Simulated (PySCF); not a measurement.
Compound: C7H8.
Geometry (PBE0-D3(BJ)/def2-SVP, Å), atoms numbered from 1 in this order:
```
atom  x, y, z in Å
C1     1.5291   -0.0770    0.1122
C2     0.5218   -1.0946   -0.3643
C3    -0.7974   -0.9122    0.3459
C4    -0.6291   -0.4174   -1.0675
C5    -0.5886    1.0351   -0.5542
C6     0.5818    1.0623    0.3984
C7    -0.7571    0.5402    0.8592
H8     2.2674    0.1777   -0.6657
H9     2.0669   -0.4110    1.0146
H10    0.8184   -2.0975   -0.6798
H11   -1.4123   -1.7268    0.7299
H12   -1.0886   -0.7747   -1.9896
H13   -1.0132    1.9144   -1.0396
H14    0.9333    2.0248    0.7771
H15   -1.3378    0.9622    1.6801
```

All values: PBE0/pcSseg-1 and wB97X-D/def2-SVPD (PySCF, non-relativistic), on one gas-phase PBE0-D3(BJ)/def2-SVP geometry that isn't relaxed in the solvent. The solvent is an IEF-PCM continuum (Bondi radii, 1.10 Å for H, scaled by 1.2). Specific hydrogen bonds and non-electrostatic terms are outside this model.

Gas phase at PBE0/pcSseg-1: HOMO -6.43 eV, LUMO 1.56 eV, dipole 0.03 D.

Q: What does the continuum do to the energy, the frontier levels and the dipole at PBE0/pcSseg-1 in acetonitrile?

A: 
```json
{"solvent": "acetonitrile", "ε": "35.69", "E(solvent) − E(gas) (kcal/mol)": "-1.67", "polarisation term (kcal/mol)": "-1.78", "distortion of the solute (kcal/mol)": "0.11", "HOMO (eV)": "-6.44", "LUMO (eV)": "1.68", "dipole (D)": "0.00"}
```

The first energy column is the sum of the next two and covers electrostatics alone. Charge and dipole vanish, so a point-dipole model would give no lowering at all.

Q: Which Hirshfeld charges (PBE0/pcSseg-1) respond most in acetonitrile (means over atoms taken as equivalent)?

A: 
```json
{"atoms": "H10/H14", "environment": "methine hydrogen", "gas (e)": "+0.050", "solvent (e)": "+0.054", "change": "+0.004"}
{"atoms": "C3/C4/C5/C7", "environment": "sp3 carbon at a ring junction", "gas (e)": "-0.051", "solvent (e)": "-0.055", "change": "-0.004"}
{"atoms": "H11/H12/H13/H15", "environment": "methine hydrogen", "gas (e)": "+0.048", "solvent (e)": "+0.051", "change": "+0.003"}
{"atoms": "C1", "environment": "ring CH2 carbon", "gas (e)": "-0.073", "solvent (e)": "-0.075", "change": "-0.002"}
{"atoms": "C2/C6", "environment": "sp3 carbon at a ring junction", "gas (e)": "-0.045", "solvent (e)": "-0.047", "change": "-0.002"}
{"atoms": "H8/H9", "environment": "methylene hydrogen", "gas (e)": "+0.038", "solvent (e)": "+0.040", "change": "+0.002"}
```

Gas phase at wB97X-D/def2-SVPD: HOMO -8.29 eV, LUMO 2.53 eV, dipole 0.02 D.

Q: What does the continuum do to the energy, the frontier levels and the dipole at wB97X-D/def2-SVPD in acetonitrile?

A: 
| solvent | ε | E(solvent) − E(gas) (kcal/mol) | polarisation term (kcal/mol) | distortion of the solute (kcal/mol) | HOMO (eV) | LUMO (eV) | dipole (D) |
| --- | --- | --- | --- | --- | --- | --- | --- |
| acetonitrile | 35.69 | -1.63 | -1.75 | 0.12 | -8.30 | 2.61 | 0.01 |

Q: How does the static polarisability (wB97X-D/def2-SVPD, frozen core, with the continuum's full static response) change?

A: 
```tsv
medium	isotropic (au)	principal values (au)	⟨r²⟩ of the electrons (bohr²)
gas	67.8	64.2, 68.8, 70.4	513.0
acetonitrile	93.3	90.5, 92.8, 96.5	512.4
```

The isotropic value in acetonitrile is 1.38 times the gas-phase one; no cavity-field correction is applied. ⟨r²⟩ is taken about the centre of nuclear charge.

Note: wB97X-D ran without an empirical dispersion term, which enters the total energy and its gradient alone.

Wall time of the runs with 15 atoms in the input: PBE0/pcSseg-1 NMR shielding (2 runs), 13 to 35 s each; TDDFT wB97X-D/def2-SVPD (2 runs), 44 to 48 s each. They ran on one thread (processor not recorded). Each time covers all that its run computed.
